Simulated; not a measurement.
Pulling on the In1–H2 bond in ClFHIn (SMILES [F][InH][Cl]) (multiplicity 1 held, fragments rigid). Energies count from the point at 1.694 Å.
Geometry at that point (charge 0, multiplicity 1):
```xyz
4

In    -0.09475    -0.41823     0.20223
H     -1.02124    -1.81325     0.45446
F      1.57815    -0.11257     1.16386
Cl    -0.50233     1.37174    -1.22580
```

Restricted levels (R-, RO-) in cc, def2 and unpolarised 6-31G sets keep to the state of the molecule at rest. U- levels take the lowest unrestricted solution at each point, which mixes spins at long bonds. Active spaces are followed from a long bond inwards. Curves can end on different states.

Cores are frozen in the correlated methods. Filled d and f shells under p-block atoms count as core.

Run with Gaussian orbitals. Values without a source in brackets are computed. In def2 rows elements past Kr take small-core potentials, without spin–orbit coupling.

```csv
level,energy at R = 5.419 Å (kcal/mol)
R-MP2/def2-SVP,?
U-MP2/def2-SVP,64.80
U-SCS-MP2/def2-SVP,67.36
R-CCSD(T)/def2-SVP,62.61
U-CCSD(T)/def2-SVP,68.02
"CASSCF(2,2)/def2-SVP",63.67
"FIC-NEVPT4(SD) on CASSCF(2,2)/def2-SVP",68.36
"FIC-MRCISD on CASSCF(2,2)/def2-SVP",68.42
"FIC-MRCISD+Q on CASSCF(2,2)/def2-SVP",69.09
```

Restricted coupled cluster breaks down at so long a bond: the R-CCSD(T) value, 62.61 kcal/mol against 68.02 from U-CCSD(T) and 69.09 from FIC-MRCISD+Q, is a failure of the method and not the bond's true energy.

Task: Complete the blanks.

Result: 
- R-MP2/def2-SVP, energy at R = 5.419 Å (kcal/mol): 88.47

Doubts at one or more of the structures used: a restricted determinant that unrestricted orbitals would lower (R-MP2/def2-SVP, R-CCSD(T)/def2-SVP); a spin-contaminated determinant (U-MP2/def2-SVP, U-SCS-MP2/def2-SVP, U-CCSD(T)/def2-SVP); other coupled-cluster roots lie near (R-CCSD(T)/def2-SVP).
